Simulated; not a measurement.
All-electron atom: the einsteinium ion Es14+ in [Hg] 5f4 6p1.

All-electron calculation, scalar-relativistic Kohn-Sham, PBE, spin-polarised, spherical densities, finite nucleus; open shells are filled with parallel spins first (spin-orbit coupling, left out, can overturn this in heavy ions); Fermi nuclear charge, rms radius 5.85 fm (estimated from 0.836 A^(1/3) + 0.57 fm). Program: a radial shooting solver on a logarithmic mesh with Libxc functionals.

Energy parts (hartree):
| part | energy |
|---|---|
| total | -33738.4399 |
| kinetic | 41012.1885 |
| electron-nucleus | -85802.2259 |
| Hartree | 11581.2555 |
| exchange-correlation | -529.6580 |

Orbitals (lengths in bohr, moments of r in powers of bohr; <r^-3> diverges for s and p1/2; r(max) is where P^2 peaks):
orbital,occ.,eigenvalue (hartree),<r>,r(max),<r^4>,<r^-3>
1s up,1,-5117.513,0.01220,0.007065,1.312e-07,-
1s down,1,-5117.510,0.01220,0.007065,1.312e-07,-
2s up,1,-992.8082,0.05115,0.04297,0.00001729,-
2s down,1,-992.8057,0.05115,0.04297,0.00001729,-
2p up,3,-803.7330,0.04873,0.03757,0.00001707,65330
2p down,3,-803.7295,0.04873,0.03757,0.00001707,65330
3s up,1,-263.7678,0.1322,0.1223,0.0006076,-
3s down,1,-263.7348,0.1322,0.1223,0.0006075,-
3p up,3,-212.1483,0.1382,0.1269,0.0007699,16320
3p down,3,-212.1132,0.1382,0.1269,0.0007698,16320
3d up,5,-172.2700,0.1262,0.1042,0.0006012,1685
3d down,5,-172.2419,0.1262,0.1042,0.0006010,1686
4s up,1,-77.11648,0.2839,0.2712,0.01179,-
4s down,1,-77.09450,0.2840,0.2712,0.01179,-
4p up,3,-60.28400,0.3090,0.2934,0.01703,4470
4p down,3,-60.26507,0.3090,0.2934,0.01701,4468
4d up,5,-45.08886,0.3193,0.2958,0.02090,427.4
4d down,5,-45.06744,0.3192,0.2958,0.02086,427.3
4f up,7,-29.65008,0.3092,0.2531,0.02130,98.52
4f down,7,-29.61739,0.3091,0.2532,0.02123,98.51
5s up,1,-24.97121,0.5741,0.5518,0.1875,-
5s down,1,-24.86921,0.5730,0.5511,0.1861,-
5p up,3,-19.51364,0.6454,0.6154,0.3046,1178
5p down,3,-19.38724,0.6439,0.6145,0.3018,1187
5d up,5,-14.19701,0.7291,0.6811,0.5181,98.94
5d down,5,-14.05023,0.7269,0.6794,0.5130,99.85
5f up,4,-9.06920,0.8749,0.7816,1.170,16.66
5f down,0,-8.90502,0.8734,0.7782,1.172,16.82
6s up,1,-10.48630,1.111,1.081,2.510,-
6s down,1,-10.31728,1.114,1.081,2.546,-
6p up,1,-8.68275,1.261,1.229,4.177,335.7
6p down,0,-8.53233,1.268,1.233,4.278,329.1

The highest occupied level is 6p up at -236.27 eV. The configuration is held as typed, so some empty levels lie below it. Summed over all electrons, <r^2> = 21.44 bohr^2, which gives a Langevin (diamagnetic) susceptibility term of -17 x 10^-6 cm^3/mol. For comparison, the ionisation energy in NIST's Atomic Spectra Database is 270 eV (theoretical). In exact Kohn-Sham theory the highest level is minus the ionisation energy, but local and semilocal functionals leave it too shallow, through self-interaction and a potential that decays too fast; potentials with the right tail come closer. The density falls to 0.001 e/bohr^3 at r = 2.31 bohr. Spin moment in Bohr magnetons: 5. The spin density at the nucleus is -65.69 e/bohr^3 (1s -4.79, 2s -2.36, 3s -27.38, 4s 27.63, 5s -92.42, 6s 33.63). The electron density at the nucleus is 1.256e+07 e/bohr^3 (large components only).

Cost: the run behind this took 0.34 s of wall time on one thread (processor not recorded).
